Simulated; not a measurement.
Saddle point of CH7AlO2, closed shell (CH₅AlO₂ ([CH3][Al]([OH])[OH]) + H₂ → AlH₃O₂ ([OH][AlH][OH]) + CH₄; bonds formed: Al1–H6, C2–H5; bonds broken: Al1–C2, H5–H6), PBE0-D4/def2-TZVP structure:

```xyz
11
angstrom
Al -0.6246 -0.0475 -0.2792
C 1.2985 0.2358 0.4828
O -0.8254 -1.4153 -1.2596
O -1.2120 1.4721 -0.7421
H 0.0625 -0.1458 1.2171
H -0.9533 -0.4113 1.4089
H 1.5997 0.8648 1.3231
H 1.5064 0.8401 -0.4151
H 1.9203 -0.6595 0.4518
H -0.7459 -2.3175 -0.9600
H -2.0262 1.5842 -1.2277
```

Energies are electronic, without zero-point energy. Barriers and step energies count from the start structure reached by relaxing down the imaginary mode; all methods use the PBE0-D4 structures, on which another method's saddle can fall below an end. Basis: def2-TZVPP, with def2-QZVPP for the basis limit; cores frozen in the correlated methods. B3LYP uses VWN-RPA correlation. Extrapolation: Hartree–Fock as exp(−7.88 √X), correlation as X^−2.97.

```
      method  barrier (kcal/mol)  step energy (kcal/mol)
       SPW92               23.93                   -5.66
      PBE-D4               30.40                   -5.57
     BLYP-D4               34.34                   -6.22
   r2SCAN-D4               30.92                   -5.74
      B97M-V               31.51                   -9.53
     PBE0-D4               32.38                   -6.27
    B3LYP-D4                   ?                   -6.84
  r2SCAN0-D4                   ?                   -6.27
    BHLYP-D4               38.14                   -7.92
CAM-B3LYP-D4               35.99                   -7.35
     wB97X-V               36.48                   -6.92
     wB97M-V               36.95                   -6.20
      B2PLYP               36.83                   -6.84
    PBE-QIDH               35.14                   -6.41
  RPA on PBE               37.18                   -7.07
          HF                   ?                  -10.73
         MP2               37.55                   -5.59
        CCSD               38.66                   -7.24
     CCSD(T)               37.46                   -6.57
```

(1) Fill in the withheld barriers. (To be estimated.)

No T1 diagnostic of these runs exceeds 0.012.

Answers

(1) The calculation gives: HF 45.94; r2SCAN0-D4 32.98; B3LYP-D4 35.47 kcal/mol. Each is the energy of the saddle less that of the start structure, by the same method.

For comparison, the barrier by CCSD(T) at an estimated basis limit (MP2 extrapolated from triple and quadruple zeta, plus CCSD(T) − MP2 in triple zeta) is 37.08 kcal/mol.

Labels in which every atom is bracketed show which atoms are joined, not bond orders.

For scale, one of the runs: CCSD(T)/def2-TZVPP, 233 basis functions (an equivalent command: `dft run in.yaml --threads 4`). Time: 79 s of wall clock on 4 CPU threads; the host was shared. Peak host memory: 4.2 GiB.
